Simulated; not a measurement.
Reaction (ligand exchange at a Zn–O bond): `[SiH3][O][Zn][O][SiH3]` + NH₃ → `[NH2][Zn][O][SiH3]` + silanol

Calculated with an electronic-structure code (gas phase, PBE0-D4/def2-TZVP geometries, no zero-point term in ΔE). CCSD(T)/CBS is the MP2 limit (def2-TZVPP, def2-QZVPP) plus CCSD(T) − MP2 in def2-TZVPP, frozen cores. This one scheme is used for every species. DFT in def2-TZVPP. B3LYP here is the variant with VWN-RPA as its local correlation; programs differ in this. HSE06 is defined as in plane-wave codes. Scalar relativity is left out up to krypton. Each species was taken in one conformer, which may not be the lowest.

```json
{"level": "r2SCAN-D4", "ΔE (kcal/mol)": "9.1", "difference from CCSD(T)/CBS": "-1.3"}
{"level": "PBE0-D4", "ΔE (kcal/mol)": "8.8", "difference from CCSD(T)/CBS": "-1.6"}
{"level": "B3LYP-D4", "ΔE (kcal/mol)": "9.6", "difference from CCSD(T)/CBS": "-0.8"}
{"level": "r2SCANh-D4", "ΔE (kcal/mol)": "9.4", "difference from CCSD(T)/CBS": "-1.0"}
{"level": "HSE06-D4", "ΔE (kcal/mol)": "8.8", "difference from CCSD(T)/CBS": "-1.6"}
{"level": "BHLYP-D4", "ΔE (kcal/mol)": "11.3", "difference from CCSD(T)/CBS": "0.9"}
{"level": "PBE-QIDH", "ΔE (kcal/mol)": "9.8", "difference from CCSD(T)/CBS": "-0.6"}
{"level": "PBE", "ΔE (kcal/mol)": "7.1", "difference from CCSD(T)/CBS": "-3.3"}
{"level": "BLYP", "ΔE (kcal/mol)": "8.0", "difference from CCSD(T)/CBS": "-2.4"}
{"level": "PBE0", "ΔE (kcal/mol)": "8.4", "difference from CCSD(T)/CBS": "-2.0"}
{"level": "LC-ωPBE", "ΔE (kcal/mol)": "9.1", "difference from CCSD(T)/CBS": "-1.3"}
{"level": "RPA@PBE/def2-TZVPP", "ΔE (kcal/mol)": "10.3", "difference from CCSD(T)/CBS": "-0.1"}
{"level": "HF/def2-SVP", "ΔE (kcal/mol)": "16.8", "difference from CCSD(T)/CBS": "6.4"}
{"level": "CCSD(T)/def2-SVP", "ΔE (kcal/mol)": "15.2", "difference from CCSD(T)/CBS": "4.8"}
{"level": "HF/def2-TZVPP", "ΔE (kcal/mol)": "13.4", "difference from CCSD(T)/CBS": "3.0"}
{"level": "SCS-MP2/def2-QZVPP", "ΔE (kcal/mol)": "10.8", "difference from CCSD(T)/CBS": "0.4"}
{"level": "CCSD(T)/CBS", "ΔE (kcal/mol)": "10.4", "difference from CCSD(T)/CBS": "0"}
```

Largest T1 diagnostic among the species: 0.015.

From PBE to PBE0 (25 % exact exchange), in def2-TZVPP and without D4, ΔE moves by +1.3 kcal/mol. In def2-TZVPP, CCSD(T) changes the Hartree–Fock value by −3.1 kcal/mol (the triples alone add −0.4 kcal/mol) and MP2 by −3.7 kcal/mol.

Wall times of runs on species here (4 to 11 atoms): CCSD(T)/def2-SVP single point (2 runs), 0.4 to 0.51 s each on 2 threads; B3LYP-D4/def2-TZVPP single point (4 runs), 0.83 to 6 s each on 2 to 4 threads, plus one NVIDIA H100 GPU for one of the runs; r2SCANh-D4/def2-TZVPP single point (4 runs), 1.2 to 6 s each on 2 to 4 threads, plus one NVIDIA H100 GPU for one of the runs; PBE0-D4/def2-TZVP vibrational analysis (4 runs), 7.5 s to 2.7 min each on 2 to 4 threads, plus one NVIDIA H100 GPU for one of the runs. They ran on AMD EPYC 7R13 or Arm Neoverse V1 (where recorded). Some hosts and some GPUs were shared with other jobs. The program was a development build.
